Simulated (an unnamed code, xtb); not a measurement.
One start relaxed at several levels (xtb for GFN2-xTB, else the unnamed code in def2-TZVP; the unnamed code runs restricted): CH6Cl2Si2 (intended: SMILES C[Si]([SiH3])(Cl)Cl), every atom displaced at random, sigma 0.45 A.

```xyz
11

C      0.9220    -0.8974     0.5739
Si    -0.9054     0.1101     0.0301
Si    -0.6608     1.7620    -1.1391
Cl    -1.3736     0.4981     1.5230
Cl    -2.3213    -1.3126     0.2234
H     -0.7406    -3.0494     1.9279
H      1.1239    -1.9034    -0.2186
H      1.7627    -0.2469     0.9721
H     -0.5735     2.7289    -1.5217
H      1.4981     0.7263    -2.1825
H      1.2685     1.5842    -0.1886
```
Charge 0, spin multiplicity 1.

Bonds are judged by distance (1.2 times the sum of covalent radii, 1.32 for bridging hydrogen, 1.5 where pieces are held stiffly; atoms across a flat four-ring of two O, N, S or halogen bridges, and doubly bridged s-block atoms, are not joined).

| level | first stationary point | lowering from it (kcal/mol) | final structure | point group | Cl–Si bonds (Å) | C–Si bonds (Å) | Si–Si bonds (Å) | lowest mode (cm⁻¹) | rough cost (core-s, shared machine) |
|---|---|---|---|---|---|---|---|---|---|
| GFN2-xTB | minimum | 0.0 | same bonds | C1 | 2.045 | 1.908 | 2.325 | 30 | - |
| PBE | minimum | 0.0 | same bonds | Cs | 2.080 | 1.868 | 2.350 | 97 | 800 |
| B3LYP (VWN5) | minimum | 0.0 | same bonds | Cs | 2.079 | 1.864 | 2.351 | 102 | 1000 |
